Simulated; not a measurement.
Nudged elastic band run: BClFH₅N₂

The input (input.yaml):

```yaml
crystal:
  periodic: [false, false, false]
  atoms:
    - { symbol: B, position_ang: [-0.016981, -0.186836, -0.257968] }
    - { symbol: F, position_ang: [-0.0326, -0.400312, 1.109802] }
    - { symbol: "N", position_ang: [1.25286, -0.080063, -0.871574] }
    - { symbol: H, position_ang: [2.110224, -0.120631, -0.324701] }
    - { symbol: H, position_ang: [1.396144, 0.119888, -1.858152] }
    - { symbol: "N", position_ang: [-1.271116, -0.112693, -0.907514] }
    - { symbol: H, position_ang: [-2.141653, -0.145947, -0.38116] }
    - { symbol: H, position_ang: [-1.389868, 0.098672, -1.895034] }
    - { symbol: Cl, position_ang: [-0.195108, 2.609773, 1.901675] }
    - { symbol: H, position_ang: [-0.1229, 1.308647, 1.776225] }
basis:
  gaussian: { orbitals: def2-SVP }
hamiltonian:
  xc: pbe
  dispersion: d4
neb:
  order_check: false
  images: 7
  f_tol: 0.03
  max_iterations: 60
  final_atoms:
    - { symbol: B, position_ang: [-0.03989038, 0.64343985, -0.5574156] }
    - { symbol: F, position_ang: [-0.0786455, -0.20353223, 2.29749521] }
    - { symbol: "N", position_ang: [1.23667982, 0.15105903, -0.89727551] }
    - { symbol: H, position_ang: [1.38150507, -0.73819855, -1.37235014] }
    - { symbol: H, position_ang: [2.08860774, 0.57674632, -0.54036062] }
    - { symbol: "N", position_ang: [-1.28177752, 0.102201, -0.94766855] }
    - { symbol: H, position_ang: [-1.37403139, -0.79231166, -1.42598426] }
    - { symbol: H, position_ang: [-2.16266888, 0.49633485, -0.62672362] }
    - { symbol: Cl, position_ang: [-0.09052787, 2.18510256, 0.42809119] }
    - { symbol: H, position_ang: [-0.0902491, 0.66965682, 1.9337909] }
  initial_path:
    images:
      - { positions_ang: [[-0.016981, -0.186836, -0.257968], [-0.0326, -0.400312, 1.109802], [1.25286, -0.080063, -0.871574], [2.110224, -0.120631, -0.324701], [1.396144, 0.119888, -1.858152], [-1.271116, -0.112693, -0.907514], [-2.141653, -0.145947, -0.38116], [-1.389868, 0.098672, -1.895034], [-0.195108, 2.609773, 1.901675], [-0.1229, 1.308647, 1.776225]] }
      - { positions_ang: [[-0.01273724, -0.13953018, -0.1924133], [-0.02108099, -0.29343231, 1.25085448], [1.27364006, -0.06387243, -0.84902655], [2.03177254, -0.32521741, -0.49932782], [1.49441412, 0.31398568, -1.66282234], [-1.29046334, -0.08525993, -0.87060863], [-2.11129871, -0.31314072, -0.44681715], [-1.44215463, 0.27528981, -1.77091838], [-0.21023079, 2.46868122, 1.59054233], [-0.12285902, 1.25299427, 1.74213635]] }
      - { positions_ang: [[-0.00849348, -0.09222435, -0.1268586], [-0.00956197, -0.18655261, 1.39190696], [1.29442012, -0.04768186, -0.82647909], [1.95332108, -0.52980383, -0.67395464], [1.59268423, 0.50808335, -1.46749269], [-1.30981069, -0.05782687, -0.83370325], [-2.08094442, -0.48033445, -0.51247431], [-1.49444125, 0.45190763, -1.64680275], [-0.22535359, 2.32758945, 1.27940967], [-0.12281804, 1.19734153, 1.7080477]] }
      - { positions_ang: [[-0.00424971, -0.04491853, -0.0613039], [0.00195704, -0.07967292, 1.53295945], [1.31520018, -0.03149129, -0.80393164], [1.87486963, -0.73439024, -0.84858146], [1.69095435, 0.70218103, -1.27216303], [-1.32915803, -0.0303938, -0.79679788], [-2.05059014, -0.64752817, -0.57813146], [-1.54672788, 0.62852544, -1.52268713], [-0.24047638, 2.18649767, 0.968277], [-0.12277706, 1.1416888, 1.67395906]] }
      - { positions_ang: [[-5.95e-06, 0.0023873, 0.0042508], [0.01347605, 0.02720678, 1.67401193], [1.33598024, -0.01530072, -0.78138419], [1.79641817, -0.93897665, -1.02320828], [1.78922447, 0.89627871, -1.07683337], [-1.34850537, -0.00296073, -0.75989251], [-2.02023585, -0.81472189, -0.64378862], [-1.5990145, 0.80514325, -1.3985715], [-0.25559917, 2.0454059, 0.65714434], [-0.12273608, 1.08603607, 1.63987041]] }
      - { positions_ang: [[-0.00997706, 0.16265044, -0.1361658], [-0.00955434, -0.03047797, 1.82988275], [1.31115513, 0.02628922, -0.81035702], [1.6926899, -0.88878213, -1.11049374], [1.86407029, 0.81639561, -0.94271519], [-1.33182341, 0.0233297, -0.80683652], [-1.85868473, -0.80911934, -0.83933753], [-1.7399281, 0.72794115, -1.20560953], [-0.21433135, 2.08033006, 0.59988105], [-0.11461433, 0.98194125, 1.71335053]] }
      - { positions_ang: [[-0.01994817, 0.32291358, -0.2765824], [-0.03258472, -0.08816273, 1.98575357], [1.28633003, 0.06787915, -0.83932985], [1.58896162, -0.8385876, -1.19777921], [1.93891611, 0.73651251, -0.808597], [-1.31514145, 0.04962014, -0.85378053], [-1.69713362, -0.80351678, -1.03488644], [-1.88084169, 0.65073905, -1.01264756], [-0.17306352, 2.11525423, 0.54261776], [-0.10649259, 0.87784644, 1.78683066]] }
      - { positions_ang: [[-0.02991927, 0.48317671, -0.416999], [-0.05561511, -0.14584748, 2.14162439], [1.26150493, 0.10946909, -0.86830268], [1.48523335, -0.78839307, -1.28506467], [2.01376193, 0.65662942, -0.67447881], [-1.29845949, 0.07591057, -0.90072454], [-1.5355825, -0.79791422, -1.23043535], [-2.02175529, 0.57353695, -0.81968559], [-0.1317957, 2.15017839, 0.48535447], [-0.09837084, 0.77375163, 1.86031078]] }
      - { positions_ang: [[-0.03989038, 0.64343985, -0.5574156], [-0.0786455, -0.20353223, 2.29749521], [1.23667982, 0.15105903, -0.89727551], [1.38150507, -0.73819855, -1.37235014], [2.08860774, 0.57674632, -0.54036062], [-1.28177752, 0.102201, -0.94766855], [-1.37403139, -0.79231166, -1.42598426], [-2.16266888, 0.49633485, -0.62672362], [-0.09052787, 2.18510256, 0.42809119], [-0.0902491, 0.66965682, 1.9337909]] }
```

Launched with:

```bash
$ dft run input.yaml --threads 2 --pin off --max-ram 3072MiB --backend cpu --events-out ev --progress --plain --runs-dir out
```

Output, in part (warnings, iteration lines, the closing report on the highest movable image, with atoms numbered from 0):

```
NEB end point (image 0): max|allowed force component| = 7.613e-3 eV/Å (the criterion of neb.relax_end_points is 1.000e-2)
NEB end point (image 8): max|allowed force component| = 2.701e-2 eV/Å (the criterion of neb.relax_end_points is 1.000e-2)
NEB iter   1: max|band force component| = 1.527e1 eV/Å  barrier→ = 4.1375 eV  barrier← = 3.6556 eV  Δτ_max = 0.2000 Å  (251 SCF iters)
NEB iter   2: max|band force component| = 1.977e0 eV/Å  barrier→ = 2.3206 eV  barrier← = 1.8388 eV  Δτ_max = 0.1966 Å  (228 SCF iters)
NEB iter   3: max|band force component| = 9.688e-1 eV/Å  barrier→ = 1.8114 eV  barrier← = 1.3295 eV  Δτ_max = 0.1994 Å  (229 SCF iters)
NEB iter   4: max|band force component| = 1.136e0 eV/Å  barrier→ = 1.5247 eV  barrier← = 1.0429 eV  Δτ_max = 0.1005 Å  (225 SCF iters)
NEB iter   5: max|band force component| = 1.007e0 eV/Å  barrier→ = 1.3574 eV  barrier← = 0.8755 eV  Δτ_max = 0.1042 Å  (201 SCF iters)
NEB iter   6: max|band force component| = 1.117e0 eV/Å  barrier→ = 1.1920 eV  barrier← = 0.7101 eV  Δτ_max = 0.0503 Å  (201 SCF iters)
NEB iter   7: max|band force component| = 8.718e-1 eV/Å  barrier→ = 1.1767 eV  barrier← = 0.6948 eV  Δτ_max = 0.0506 Å  (200 SCF iters)
NEB iter   8: max|band force component| = 5.429e-1 eV/Å  barrier→ = 1.1627 eV  barrier← = 0.6808 eV  Δτ_max = 0.0500 Å  (198 SCF iters)
NEB iter   9: max|band force component| = 3.903e-1 eV/Å  barrier→ = 1.1412 eV  barrier← = 0.6593 eV  CI = image 5  Δτ_max = 0.1013 Å  (199 SCF iters)
NEB iter  10: max|band force component| = 4.874e-1 eV/Å  barrier→ = 1.1571 eV  barrier← = 0.6752 eV  CI = image 5  Δτ_max = 0.1009 Å  (199 SCF iters)
NEB iter  11: max|band force component| = 5.751e-1 eV/Å  barrier→ = 1.1658 eV  barrier← = 0.6839 eV  CI = image 5  Δτ_max = 0.1985 Å  (198 SCF iters)
NEB iter  12: max|band force component| = 6.797e-1 eV/Å  barrier→ = 1.2234 eV  barrier← = 0.7416 eV  CI = image 5  Δτ_max = 0.1972 Å  (204 SCF iters)
NEB iter  13: max|band force component| = 5.256e-1 eV/Å  barrier→ = 1.3274 eV  barrier← = 0.8456 eV  CI = image 5  Δτ_max = 0.2000 Å  (210 SCF iters)
NEB iter  14: max|band force component| = 7.770e-1 eV/Å  barrier→ = 1.3395 eV  barrier← = 0.8577 eV  CI = image 5  Δτ_max = 0.1000 Å  (217 SCF iters)
NEB iter  15: max|band force component| = 7.335e-1 eV/Å  barrier→ = 1.3317 eV  barrier← = 0.8498 eV  CI = image 5  Δτ_max = 0.1002 Å  (201 SCF iters)
NEB iter  16: max|band force component| = 2.937e-1 eV/Å  barrier→ = 1.3246 eV  barrier← = 0.8427 eV  CI = image 5  Δτ_max = 0.1987 Å  (197 SCF iters)
NEB iter  17: max|band force component| = 3.967e-1 eV/Å  barrier→ = 1.3223 eV  barrier← = 0.8404 eV  CI = image 5  Δτ_max = 0.1010 Å  (203 SCF iters)
NEB iter  18: max|band force component| = 3.159e-1 eV/Å  barrier→ = 1.3217 eV  barrier← = 0.8399 eV  CI = image 5  Δτ_max = 0.1000 Å  (200 SCF iters)
NEB iter  19: max|band force component| = 3.553e-1 eV/Å  barrier→ = 1.3215 eV  barrier← = 0.8396 eV  CI = image 5  Δτ_max = 0.0504 Å  (198 SCF iters)
NEB iter  20: max|band force component| = 1.742e-1 eV/Å  barrier→ = 1.3214 eV  barrier← = 0.8396 eV  CI = image 5  Δτ_max = 0.0995 Å  (194 SCF iters)
NEB iter  21: max|band force component| = 2.282e-1 eV/Å  barrier→ = 1.3214 eV  barrier← = 0.8395 eV  CI = image 5  Δτ_max = 0.0500 Å  (196 SCF iters)
NEB iter  22: max|band force component| = 9.537e-2 eV/Å  barrier→ = 1.3214 eV  barrier← = 0.8395 eV  CI = image 5  Δτ_max = 0.1006 Å  (191 SCF iters)
NEB iter  23: max|band force component| = 2.524e-1 eV/Å  barrier→ = 1.3214 eV  barrier← = 0.8395 eV  CI = image 5  Δτ_max = 0.0503 Å  (190 SCF iters)
NEB iter  24: max|band force component| = 1.233e-1 eV/Å  barrier→ = 1.3214 eV  barrier← = 0.8395 eV  CI = image 5  Δτ_max = 0.0984 Å  (188 SCF iters)
NEB iter  25: max|band force component| = 1.597e-1 eV/Å  barrier→ = 1.3214 eV  barrier← = 0.8395 eV  CI = image 5  Δτ_max = 0.0504 Å  (188 SCF iters)
NEB iter  26: max|band force component| = 1.633e-1 eV/Å  barrier→ = 1.3214 eV  barrier← = 0.8395 eV  CI = image 5  Δτ_max = 0.0252 Å  (183 SCF iters)
NEB iter  27: max|band force component| = 7.629e-2 eV/Å  barrier→ = 1.3214 eV  barrier← = 0.8395 eV  CI = image 5  Δτ_max = 0.0249 Å  (183 SCF iters)
NEB iter  28: max|band force component| = 3.077e-2 eV/Å  barrier→ = 1.3214 eV  barrier← = 0.8395 eV  CI = image 5  Δτ_max = 0.0501 Å  (191 SCF iters)
NEB iter  29: max|band force component| = 5.246e-2 eV/Å  barrier→ = 1.3214 eV  barrier← = 0.8395 eV  CI = image 5  Δτ_max = 0.0250 Å  (187 SCF iters)
NEB iter  30: max|band force component| = 8.648e-2 eV/Å  barrier→ = 1.3214 eV  barrier← = 0.8395 eV  CI = image 5  Δτ_max = 0.0125 Å  (185 SCF iters)
NEB iter  31: max|band force component| = 5.768e-2 eV/Å  barrier→ = 1.3214 eV  barrier← = 0.8395 eV  CI = image 5  Δτ_max = 0.0125 Å  (187 SCF iters)
NEB iter  32: max|band force component| = 5.408e-2 eV/Å  barrier→ = 1.3214 eV  barrier← = 0.8395 eV  CI = image 5  Δτ_max = 0.0063 Å  (187 SCF iters)
NEB iter  33: max|band force component| = 2.504e-2 eV/Å  barrier→ = 1.3214 eV  barrier← = 0.8395 eV  CI = image 5  Δτ_max = 0.0000 Å  (370 SCF iters)
Total energy: -18959.03611891 eV, -696.7317264738 hartree
Atom 0 at    -0.042481     0.274748    -0.207469 Å, force    -0.000024     0.000082     0.000062 eV/Å
Atom 1 at    -0.097165    -0.247616     1.427310 Å, force     0.000018    -0.000126    -0.000010 eV/Å
Atom 2 at     1.218352     0.208913    -0.845942 Å, force    -0.000006    -0.000076    -0.000215 eV/Å
Atom 3 at     1.480080    -0.633751    -1.357348 Å, force     0.000039    -0.000014     0.000031 eV/Å
Atom 4 at     2.005285     0.773372    -0.533647 Å, force    -0.000013     0.000032     0.000107 eV/Å
Atom 5 at    -1.272601    -0.173619    -0.747674 Å, force    -0.000083     0.000006    -0.000007 eV/Å
Atom 6 at    -2.090380    -0.292769    -0.151513 Å, force     0.000014    -0.000000     0.000028 eV/Å
Atom 7 at    -1.511901     0.100024    -1.700496 Å, force     0.000058     0.000009    -0.000013 eV/Å
Atom 8 at    -0.032856     2.242363     0.797652 Å, force    -0.000023    -0.000028    -0.000024 eV/Å
Atom 9 at    -0.067333     0.838834     1.610727 Å, force     0.000019     0.000115     0.000042 eV/Å
Dipole moment:    -0.021804    -0.300305    -0.274661 e Å
```

It converged. The profile has 3 maxima (images 2, 5, 7) with wells between them (images 3, 6): this band takes more than one step, which may be the mechanism or a detour left from its start path. A structure lower than the first end lies on the path between it and the top, so the climb from that side starts below the end, which may itself be a saddle point or a shallow side well. Neighbouring images differ by up to 1.3 eV, so the band resolves the path poorly. A vibrational analysis at the climbing image gives one clearly imaginary mode, 464i cm⁻¹: a first-order saddle point. The orbitals stay closed-shell, which can raise the energy where a bond breaks towards radicals; this wasn't checked here.

Final band (atoms are numbered from 1 in the order of the input):

| image | path coordinate (Å) | energy (eV) | B1–F2 (Å) | Cl9–H10 (Å) | B1–Cl9 (Å) |
| --- | --- | --- | --- | --- | --- |
| 0 | 0.00 | 0.00 | 1.38 | 1.31 | 3.54 |
| 1 | 1.78 | -0.02 | 1.38 | 1.31 | 3.62 |
| 2 | 3.55 | 0.38 | 1.39 | 1.31 | 3.58 |
| 3 | 5.33 | -0.01 | 1.38 | 1.31 | 3.73 |
| 4 | 7.10 | 0.00 | 1.38 | 1.31 | 3.50 |
| 5 | 8.88 | 1.32 | 1.72 | 1.62 | 2.21 |
| 6 | 10.81 | 0.49 | 3.07 | 2.11 | 1.83 |
| 7 | 12.74 | 0.79 | 3.03 | 2.21 | 1.85 |
| 8 | 14.67 | 0.48 | 2.98 | 2.14 | 1.83 |

Time of the run: 6.1 min on 2 threads of Arm Neoverse V1 (shared host), peak memory 0.14 GiB.
